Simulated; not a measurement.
Question: Isoelectronic series with 78 electrons, all held in the configuration [Xe] 4f14 5d9 6s1, which need not be the ground one along the series. Calculated with a radial shooting solver on a logarithmic mesh with Libxc functionals: scalar-relativistic Kohn-Sham, r2SCAN, spin-polarised, spherical densities, finite nucleus; open shells are filled with parallel spins first (spin-orbit coupling, left out, can overturn this in heavy ions); meta-GGA in the generalised Kohn-Sham scheme; Fermi nuclear charge, rms radius of each element as measured or else 0.836 A^(1/3) + 0.57 fm. Total energies (hartree) and orbital eigenvalues (hartree):

ion    E (hartree)    5d down      6s up      5d up
Pt     -18411.7777   -0.20595   -0.23540   -0.24794
Rn8+   -23533.8815   -5.54674   -4.22822   -5.61418
Pu16+  -29478.4957  -14.21331  -10.84754  -14.30118
Ds32+  -44241.9363  -40.08282  -31.63231  -40.21053
Og40+  -53387.7536  -57.16601  -46.23488  -57.31487

Estimate the row of No24+.

Answer: E (hartree) -36338.0336; 5d down -25.75712; 6s up -19.93590; 5d up -25.86474.

Cost: 6 timed runs behind this needed 0.17 to 0.2 s of wall time each (median 0.17 s), on one thread (processor not recorded).
